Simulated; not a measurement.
(1) Predict a relaxed structure of (Cl2Al-mu-NHMe)2 (C2H8Al2Cl4N2), charge 0, singlet, at PBE-D4/def2-SVP.

Answers

(1) 
Cartesian coordinates in Å:
```
Al 0.542 -0.918 0.988
Cl -0.177 -2.068 2.626
Cl 2.598 -0.958 0.455
N -0.597 -1.191 -0.582
C -0.001 -1.722 -1.836
Al -1.182 0.677 -0.507
Cl -3.256 0.779 -0.044
Cl -0.377 1.794 -2.125
N -0.114 0.924 1.117
C 0.860 2.045 1.190
H -1.390 -1.794 -0.310
H 0.378 -2.755 -1.694
H -0.740 -1.724 -2.662
H 0.850 -1.085 -2.140
H -0.755 0.987 1.924
H 1.552 1.990 0.329
H 0.345 3.026 1.153
H 1.462 1.993 2.118
```
Point group C2v (tolerance 0.1 Å). This is one stationary point.

The PBE-D4/def2-SVP relaxation behind this (18 atoms in its input) took 29 s on 4 threads of Arm Neoverse V2. The host was shared with other jobs. The program was a development build.
